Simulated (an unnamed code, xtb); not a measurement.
One start relaxed at several levels (xtb for GFN2-xTB, else the unnamed code in def2-TZVP with def2 ECPs; the unnamed code runs unrestricted): SnFCl2, start shape: T-shaped, trans Cl/F.

```xyz
4

Sn     0.0701    -0.3895     0.5104
F      0.7084     0.9634     1.9345
Cl    -0.7146    -2.0529    -1.2405
Cl    -0.0639     1.4788    -1.2044
```
Charge 0, spin multiplicity 2.

The start has about Cs symmetry, which a relaxation tends to keep; saddle points are then followed down their imaginary modes, and whether a run stops on one can hang on numerical noise. Bonds are judged by distance (1.2 times the sum of covalent radii, 1.32 for bridging hydrogen, 1.5 where pieces are held stiffly; atoms across a flat four-ring of two O, N, S or halogen bridges, and doubly bridged s-block atoms, are not joined).

The multiplicity alone is fixed; the levels may sit in different spatial states.

| level | first stationary point | lowering from it (kcal/mol) | final structure | point group | Cl–Sn bonds (Å) | F–Sn bonds (Å) | lowest mode (cm⁻¹) | rough cost (core-s, shared machine) |
|---|---|---|---|---|---|---|---|---|
| GFN2-xTB | first-order saddle, 57i cm⁻¹ | 2.7 | same bonds, pyramidal, angles summing to 320° | Cs | 2.418 | 2.118 | 74 | - |
| B3LYP (VWN5)-D3(BJ) | first-order saddle, 115i cm⁻¹ | 11.3 | same bonds, pyramidal, angles summing to 321° | Cs | 2.358 | 1.934 | 90 | 400 |

Spin–orbit coupling is left out, which matters for heavy atoms.
GFN2-xTB: This xTB method has no spin polarisation; the multiplicity only sets the occupations.
B3LYP (VWN5)-D3(BJ): At the end point <S²> = 0.75.
